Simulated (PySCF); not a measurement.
Cost against size for one kind of job: PySCF, PBE0-D3(BJ)/def2-SVP geometry optimisation, gas phase; work: geometry optimisation from a GFN2-xTB start shaken at random. Hardware: Arm Neoverse V1, one thread, no GPU, on a shared host. Other jobs ran on the host; a repeat could differ by tens of per cent or more. Peak memory is the resident size of the whole Python process, interpreter and libraries included.

```json
{"species (SMILES)": "N[SiH](N)P", "atoms": "11", "electrons": "50", "basis functions": "99", "SCF cycles": "44", "gradient evaluations": "7", "wall time": "24 s", "peak memory": "0.41 GiB"}
{"species (SMILES)": "CCC(F)(F)F", "atoms": "11", "electrons": "50", "basis functions": "109", "SCF cycles": "58", "gradient evaluations": "9", "wall time": "36 s", "peak memory": "0.45 GiB"}
{"species (SMILES)": "F[C@@H]1C=CO[C@@H]1F", "atoms": "11", "electrons": "54", "basis functions": "118", "SCF cycles": "58", "gradient evaluations": "8", "wall time": "55 s", "peak memory": "0.50 GiB"}
{"species (SMILES)": "COC1=C(F)[C@@H]1F", "atoms": "11", "electrons": "54", "basis functions": "118", "SCF cycles": "64", "gradient evaluations": "9", "wall time": "43 s", "peak memory": "0.50 GiB"}
{"species (SMILES)": "[SiH3]OC1C[SiH2]C1", "atoms": "16", "electrons": "64", "basis functions": "142", "SCF cycles": "67", "gradient evaluations": "10", "wall time": "89 s", "peak memory": "0.63 GiB"}
{"species (SMILES)": "[SiH3]CP1CCSCC1", "atoms": "21", "electrons": "88", "basis functions": "189", "SCF cycles": "32", "gradient evaluations": "5", "wall time": "?", "peak memory": "?"}
```

Estimate the withheld figures.

`[SiH3]CP1CCSCC1`: 1.7 min, 0.84 GiB.

With all rows, how does the wall time grow with the number of basis functions N?

A straight line through log(time) against log(N) has slope 2.2 between N = 99 and 189, and the rows scatter about it by a factor of about 1.3 (standard error of the fit). This is a fit to these rows, whose iteration counts differ, not the method's formal scaling.
